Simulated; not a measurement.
A structure relaxed at PBE0-D4/def2-SVP, charge 0, singlet:

```xyz
14

Al    0.125   -1.472    1.573
P    -0.417    0.445    0.192
C     1.115    1.361   -0.166
C    -1.040   -0.171   -1.404
H    -1.346    1.447    0.567
H     1.480    1.829    0.759
H     0.976    2.126   -0.943
H     1.859    0.619   -0.491
H    -0.320   -0.925   -1.757
H    -2.006   -0.671   -1.242
H    -1.150    0.628   -2.150
F     1.217   -1.971    0.393
F    -1.282   -2.360    1.685
F     0.787   -0.886    2.985
```

Q: Give its formula, name or SMILES and point group.

A: Al(PMe2H)F3 (C₂H₇AlF₃P). Point group Cs (tolerance 0.1 Å).

Q: Summarise the bond lengths by kind (pairs closer than 1.2 times the sum of covalent radii, bridged metal pairs left out).

A: 3 × Al–F 1.67 to 1.68 Å; 2 × C–P 1.82 Å; 1 × Al–P 2.42 Å; 6 × C–H 1.10 Å; 1 × H–P 1.42 Å.

The PBE0-D4/def2-SVP relaxation behind this (14 atoms in its input) took 29 s (wall time) on 4 threads of Intel Xeon at 2.5 GHz. The host was shared, so the time is rough. The program was a development build.
